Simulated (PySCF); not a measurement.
A series of derivatives of CC([SiH3])[SiH](N)C[SiH3]

Parent skeleton `[CH3:1][CH:2]([SiH3:3])[SiH:4]([NH2:5])[CH2:6][SiH3:7]`; one hydrogen on atom 4 is replaced by X. Hydrogens on one atom are averaged.

- GIAO PBE0/pcSseg-1 shieldings
- structure optimised with GFN2-xTB
- run in PySCF
- one conformer, equivalent nuclei averaged, relativity neglected, isolated molecule

Referencing at the same level of theory: ¹³C, ²⁹Si, ¹H against TMS; NH3 for ¹⁵N.

Parent (X = H): C1 13.1, C2 2.9, Si3 -69.6, Si4 -10.0, N5 16.3, C6 -8.1, Si7 -79.7, H(C1) 1.25, H(C2) 0.35 ppm. Effects are Δδ = δ(X) − δ(H), positive for deshielding.

Task: Order these by the shift of N5, most shielded first.
A. X = CHO
B. X = CN
C. X = SH
D. X = PH2
E. X = OH
F. X = CH3

Result: A (-13.3 ppm), F (+2.0 ppm), B (+7.5 ppm), E (+10.1 ppm), C (+11.7 ppm), D (+19.7 ppm).

Task: Order these by the shift of H(C2), most shielded first.
A. X = CHO
B. X = OH
C. X = PH2

Result: B (-0.44 ppm), C (-0.24 ppm), A (+0.10 ppm).

Experimental scales use liquid or dissolved standards, which lie at an offset from isolated NH3 (liquid NH3: subtract about 20 ppm).

Run times: 8 timed runs behind this (PBE0/pcSseg-1 NMR shielding; inputs of 22 to 25 atoms) needed 57 s to 1.8 min of wall time each (median 74 s), on one thread of Arm Neoverse N1 or Arm Neoverse V1. The hosts were shared with other jobs.
